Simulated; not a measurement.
Values are calculated unless marked as measured or tabulated.
All-electron atom: Eu XLII in [Ne] 3s1 3p6 3d4 4f1 (not the ground configuration). Level of theory: Dirac Kohn-Sham, revPBE, spin-unpolarised, spherical densities, finite nucleus; open shells fill j = l - 1/2 first; Fermi nuclear charge, rms radius 5.1115 fm (a radial shooting solver on a logarithmic mesh with Libxc functionals).

Normalised radial functions P(r) = r R(r) (large component), r in bohr:

r,3d5/2
0.0008982,0.0000
0.001005,0.0000
0.001133,0.0000
0.001277,0.0000
0.001429,0.0000
0.001611,0.0001
0.001816,0.0001
0.002031,0.0001
0.00229,0.0001
0.002582,0.0002
0.002888,0.0003
0.003256,0.0004
0.003672,0.0006
0.004107,0.0008
0.00463,0.0011
0.005221,0.0016
0.005839,0.0021
0.006584,0.0030
0.007423,0.0042
0.008303,0.0058
0.009362,0.0080
0.01056,0.0112
0.01181,0.0152
0.01331,0.0211
0.01501,0.0291
0.01679,0.0391
0.01893,0.0535
0.02134,0.0727
0.02387,0.0964
0.02691,0.1296
0.03035,0.1729
0.03394,0.2247
0.03827,0.2949
0.04315,0.3831
0.04826,0.4843
0.05441,0.6151
0.06135,0.7705
0.06862,0.9378
0.07737,1.1386
0.08724,1.3565
0.09758,1.5676
0.11,1.7897
0.124,1.9914
0.1387,2.1445
0.1564,2.2519
0.1764,2.2829
0.1973,2.2317
0.2224,2.0878
0.2508,1.8599
0.2805,1.5893
0.3163,1.2659
0.3566,0.9416
0.3989,0.6666
0.4497,0.4237
0.5071,0.2445
0.5672,0.1327
0.6395,0.0612
0.721,0.0246
0.8064,0.0091
0.9093,0.0027
1.025,0.0006
1.147,0.0001
1.293,0.0000

3d5/2 (empty): eigenvalue -3108.4 eV, 0 radial nodes, <r> = 0.207 bohr, 90 % of the charge inside 0.317 bohr.

Cost: the run behind this took 0.11 s on one thread (processor not recorded).
